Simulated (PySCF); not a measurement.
Members of one series of related molecules.

All values: CAM-B3LYP/def2-SVPD (PySCF) at PBE0-D3(BJ)/def2-SVP geometries, gas phase, one conformer each. Core orbitals are frozen in the response; Δα² is half the sum of the squared differences of the principal polarisabilities.

Question: Rank by polarisability anisotropy Δα, lowest first.
A. `[SiH3:1][CH:2]([SiH3:3])[CH:4]1[CH2:5][CH2:6][CH2:7]1` with Si1–C2–C4–C5 170°, C2–C4–C5–C6 -143°, C4–C5–C6–C7 20°, C5–C6–C7–C4 -20°, C2–C4–C7–C6 143°
B. `CC(C)(C)C([SiH3])[SiH3]`
C. `[F:1][CH:2]([F:3])[O:4][CH:5]([SiH3:6])[SiH3:7]` with F1–C2–O4–C5 -73°, C2–O4–C5–Si6 -169°
D. `[CH3:1][O:2][CH2:3][CH:4]([SiH3:5])[SiH3:6]` with C1–O2–C3–C4 176°, O2–C3–C4–Si5 -46°

Answer: C (2.58 Å³), B (2.81 Å³), D (3.36 Å³), A (3.91 Å³).

Question: Rank by vertical ionisation energy (ΔSCF), lowest first.
A. `[SiH3]C([SiH3])C1CCC1`
B. `CC(C)(C)C([SiH3])[SiH3]`
C. `FC(F)OC([SiH3])[SiH3]`

Answer: A (9.82 eV), B (9.95 eV), C (10.37 eV).

All values together:

| SMILES | formula | μ (D) | HOMO (eV) | LUMO (eV) | α (Å³) | Δα (Å³) | electrons | α per electron (Å³) | ΔSCF removal energy (eV) |
| --- | --- | --- | --- | --- | --- | --- | --- | --- | --- |
| FC(F)OC([SiH3])[SiH3] | C2H8F2OSi2 | 2.56 | -9.71 | 0.85 | 12.83 | 2.58 | 74 | 0.173 | 10.37 |
| CC(C)(C)C([SiH3])[SiH3] | C5H16Si2 | 1.21 | -9.43 | 1.05 | 17.12 | 2.81 | 74 | 0.231 | 9.95 |
| COCC([SiH3])[SiH3] | C3H12OSi2 | 1.68 | -9.18 | 1.07 | 14.57 | 3.36 | 66 | 0.221 | 9.94 |
| [SiH3]C([SiH3])C1CCC1 | C5H14Si2 | 1.02 | -9.29 | 1.13 | 16.66 | 3.91 | 72 | 0.231 | 9.82 |

Conformers: `[F:1][CH:2]([F:3])[O:4][CH:5]([SiH3:6])[SiH3:7]` with F1–C2–O4–C5 -73°, C2–O4–C5–Si6 -169°; `[CH3:1][O:2][CH2:3][CH:4]([SiH3:5])[SiH3:6]` with C1–O2–C3–C4 176°, O2–C3–C4–Si5 -46°; `[SiH3:1][CH:2]([SiH3:3])[CH:4]1[CH2:5][CH2:6][CH2:7]1` with Si1–C2–C4–C5 170°, C2–C4–C5–C6 -143°, C4–C5–C6–C7 20°, C5–C6–C7–C4 -20°, C2–C4–C7–C6 143°.

Run times: 4 timed runs behind this (TDDFT CAM-B3LYP/def2-SVPD; inputs of 15 to 23 atoms) needed 1.9 to 15 min of wall time each, on one thread of Intel Xeon 6975P-C or Intel Xeon at 2.5 GHz (where recorded). Some hosts were shared with other jobs.
